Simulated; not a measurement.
Reaction (substitution at a C–B bond): `C=[C]([AlH2])BO` + H₂S → `C=[C]([AlH2])S` + `BO`

Gas-phase electronic energies from the program, PBE0-D4/def2-TZVP geometries. CBS: MP2 limit from def2 TZ/QZ plus the TZ coupled-cluster correction, frozen cores. This one scheme is used for every species. DFT in def2-TZVPP. HSE06 is defined as in plane-wave codes. Each species was taken in one conformer, which may not be the lowest.

Is it downhill or uphill in electronic energy at CCSD(T)/CBS, and by how much? (Best estimate.)

The calculation gave: Uphill: ΔE = +46.0 kJ/mol.

What do these levels give: BLYP-D4, r2SCANh, HSE06, HF/def2-SVP, CCSD(T)/def2-SVP, CCSD/CBS(def2)? (Best estimate.)

The program gave: BLYP-D4 38.3, r2SCANh 43.7, HSE06 43.7, HF/def2-SVP 63.2, CCSD(T)/def2-SVP 55.4, CCSD/CBS(def2) 48.3 kJ/mol.

What do rigid-rotor, harmonic-oscillator terms from PBE0-D4/def2-TZVP frequencies (298.15 K, 1 bar) make of the CCSD(T)/CBS value? (Best estimate.)

Computed: ΔZPE = +3.5 kJ/mol, ΔH = +47.6 kJ/mol, ΔS = 4 J/(mol·K), ΔG = +46.6 kJ/mol.

Largest T1 diagnostic among the species: 0.014.

From PBE to PBE0 (25 % exact exchange), in def2-TZVPP and without D4, ΔE moves by +4.5 kJ/mol. At CCSD(T), def2-SVP lies +9.4 kJ/mol from the extrapolated value and def2-TZVPP +2.5 kJ/mol.

Wall times of runs on species here (3 to 11 atoms): CCSD(T)/def2-SVP single point (4 runs), 0.15 to 4.4 s each; PBE0-D4/def2-TZVP vibrational analysis (4 runs), 2.9 s to 2.5 min each. They ran on 2 to 4 threads of Arm Neoverse V2 (where recorded). Some hosts were shared, and the program was a development build.
